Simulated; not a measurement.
The numbers below are computed, except where a source is named.
Hs IV, configuration [Rn] 5f14 6d4 7s1 (the NIST ground configuration). Level of theory: Dirac Kohn-Sham, PBE, spin-unpolarised, spherical densities, finite nucleus; open shells fill j = l - 1/2 first; Fermi nuclear charge, rms radius 5.97 fm (estimated from 0.836 A^(1/3) + 0.57 fm) (a radial shooting solver on a logarithmic mesh with Libxc functionals).

Normalised radial functions P(r) = r R(r) (large component), r in bohr:

```
   r/bohr * 6s1/2, o 5f7/2 (the largest magnitude, 1.22, reaches the edge; | marks zero, & curves that meet)
 0.001853                             o   *
 0.002511                             o   *
  0.00343                             o   *
 0.004649                             o   *
 0.006351                             o  *
 0.008607                             o *
  0.01176                             &
  0.01594                          *  o
  0.02177                        *    o
   0.0295                       *     o
  0.03999                          *  |o
  0.05463                             | o*
  0.07404                             |    o *
   0.1011                             |     *  o
   0.1371                          *  |            o
   0.1873                  *          |              o
   0.2538                         *   |         o
   0.3467                          o  |           *
   0.4699          o                  |           *
   0.6369  o                 *        |
   0.8701   * o                       |
    1.179      *       o              |
    1.611                  *   o      |
    2.183                          *o |
    2.983                             &
    4.042                             &
    5.522                             &
    7.484                             &
```

6s1/2: eigenvalue -134.47 eV, 5 radial nodes at r = 0.0111, 0.0481, 0.125, 0.272, 0.569 bohr, <r> = 1.03 bohr, 90 % of the charge inside 1.45 bohr. 5f7/2: eigenvalue -71.089 eV, 1 radial node at r = 0.324 bohr, <r> = 0.812 bohr, 90 % of the charge inside 1.24 bohr.

Run time: the run behind this needed 0.16 s (wall time) on one thread (processor not recorded).
